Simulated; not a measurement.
**Ligand exchange: Sn(CH3)Cl3 + CClF3 → SnCl4 + C2H3F3**

Species: Sn(CH3)Cl3 (methyltin trichloride), singlet; CClF3 `FC(F)(F)Cl`, singlet; SnCl4 (tin tetrachloride) `[Cl][Sn]([Cl])([Cl])[Cl]`, singlet; C2H3F3 (1,1,1-trifluoroethane) `CC(F)(F)F`, singlet. The partners trade CH3 for Cl: Sn–CH3 and C–Cl bonds give way to Sn–Cl and C–CH3.

Shapes, held fixed at every level: PBE0-D4/def2-TZVP. Programs: an electronic-structure code. Electronic energies: no zero-point or thermal term.

```json
{"level": "HF/def2-TZVPP", "kind": "Hartree–Fock", "ΔE (kJ/mol)": "-156.9", "less CCSD(T)/def2-TZVPP": "-26.4", "core time (sum over the molecules)": "–"}
{"level": "PBE-D4/def2-TZVPP", "kind": "GGA", "ΔE (kJ/mol)": "-121.5", "less CCSD(T)/def2-TZVPP": "+9.0", "core time (sum over the molecules)": "25 s"}
{"level": "r2SCAN-D4/def2-TZVPP", "kind": "meta-GGA", "ΔE (kJ/mol)": "-130.2", "less CCSD(T)/def2-TZVPP": "+0.3", "core time (sum over the molecules)": "46 s"}
{"level": "BHLYP-D4/def2-TZVPP", "kind": "global hybrid", "ΔE (kJ/mol)": "-144.9", "less CCSD(T)/def2-TZVPP": "-14.4", "core time (sum over the molecules)": "43 s"}
{"level": "r2SCAN0-D4/def2-TZVPP", "kind": "global hybrid", "ΔE (kJ/mol)": "-135.1", "less CCSD(T)/def2-TZVPP": "-4.6", "core time (sum over the molecules)": "60 s"}
{"level": "wB97X-V/def2-TZVPP", "kind": "range-separated hybrid", "ΔE (kJ/mol)": "-133.1", "less CCSD(T)/def2-TZVPP": "-2.6", "core time (sum over the molecules)": "81 s"}
{"level": "MP2/def2-SVP", "kind": "perturbation theory", "ΔE (kJ/mol)": "-142.5", "less CCSD(T)/def2-TZVPP": "-12.0", "core time (sum over the molecules)": "–"}
{"level": "CCSD(T)/def2-TZVPP", "kind": "coupled cluster or CI", "ΔE (kJ/mol)": "-130.5", "less CCSD(T)/def2-TZVPP": "0.0", "core time (sum over the molecules)": "11 min"}
```

The highest level, CCSD(T)/def2-TZVPP, gives ΔE = -130.5 kJ/mol; the levels span -156.9 to -121.5. The column of differences is taken from that level and isn't an error. No measured value is set beside it here. For atoms past krypton def2 sets carry core potentials with scalar relativity. Outer-core shells of Sn are correlated, in sets that cover them unevenly. Core time is wall time times threads, on shared x86 and Arm servers, and rough.

Time and hardware: 17 timed runs behind this (inputs of 5 to 8 atoms) took 1.4 s to 2.9 min of wall time each (median 3.6 s), on 2 to 4 threads of Arm Neoverse V2 or Intel Xeon Platinum 8488C (where recorded). For example: PBE-D4/def2-TZVPP single point (2 runs), 1.4 to 1.6 s each; BHLYP-D4/def2-TZVPP single point (2 runs), 1.5 to 3 s each; r2SCAN-D4/def2-TZVPP single point (2 runs), 2.2 to 4.2 s each; r2SCAN0-D4/def2-TZVPP single point (2 runs), 2.3 to 4.9 s each; PBE0-D4/def2-TZVP vibrational analysis (3 runs), 26 s to 2.9 min each; CCSD(T)/def2-TZVPP single point (2 runs), 29 to 95 s each. This isn't a like-for-like benchmark. Some hosts were shared with other jobs. The program was a development build.
